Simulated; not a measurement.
Atomisation energy: 6 cases among silicon compounds with O, N or halogens, in kcal/mol. Structures are relaxed separately at B3LYP-D3(BJ)/def2-TZVP, one conformer each, not searched for the lowest. Cores are frozen in the correlated levels unless marked. Open shells are spin-unrestricted. No spin-orbit coupling. Non-relativistic. Atomisation energies are electronic, to ground-state atoms; the column to compare with has the core term from cc-pwCVTZ added, other frozen-core levels have none. The column to compare with is coupled cluster with the program, a level with limits of its own, on species with small T1 and stable references: RI-MP2/CBS(aug-cc-pV(T+d)Z,aug-cc-pV(Q+d)Z)+[CCSD(T)-MP2]/aug-cc-pV(T+d)Z. CBS(X,Y): correlation extrapolated as X^-3; Hartree-Fock from the larger set. [CCSD(T)-MP2]/basis is that difference in the basis named.

The cases are all of a share (6 cases) of this class's members that had been run, up to Cl and in the lowest spin state found, with this coupled-cluster level, T1 under 0.025 (0.045 for open shells), stable and nearly pure references and no caution of the program. Left out: atoms, ions and triplets as subjects, saddle points, species that the lists mark as multireference, runs with a caution of the program, species with a measured enthalpy of formation or without the core term.

```csv
species (SMILES),coupled cluster
O=[Si](Cl)Cl,339.9
C[Si](C)(C)[SiH](Cl)Cl,1486.9
CO[Si](O)(OC)OC [hydroxy(trimethoxy)silane],1753.6
CCCC[Si](Cl)(Cl)Cl,1568.8
CC(C)(C)N[SiH3],1699.2
C[SiH](C)F [fluoro(dimethyl)silane],999.2
```

Problem. How does PBE/def2-TZVPD fare on this set: sign, size and spread of its differences?

Solution. PBE lies above in 4 of 6 cases and within 1 kcal/mol in 1; its mean signed difference is 0.97, the median 2.30, the mean absolute difference 4.40, and the range -5.2 to 6.3 kcal/mol.
```csv
species (SMILES),difference of PBE/def2-TZVPD
O=[Si](Cl)Cl,6.3
C[Si](C)(C)[SiH](Cl)Cl,-5.2
CO[Si](O)(OC)OC [hydroxy(trimethoxy)silane],3.6
CCCC[Si](Cl)(Cl)Cl,5.2
CC(C)(C)N[SiH3],1.0
C[SiH](C)F [fluoro(dimethyl)silane],-5.1
```
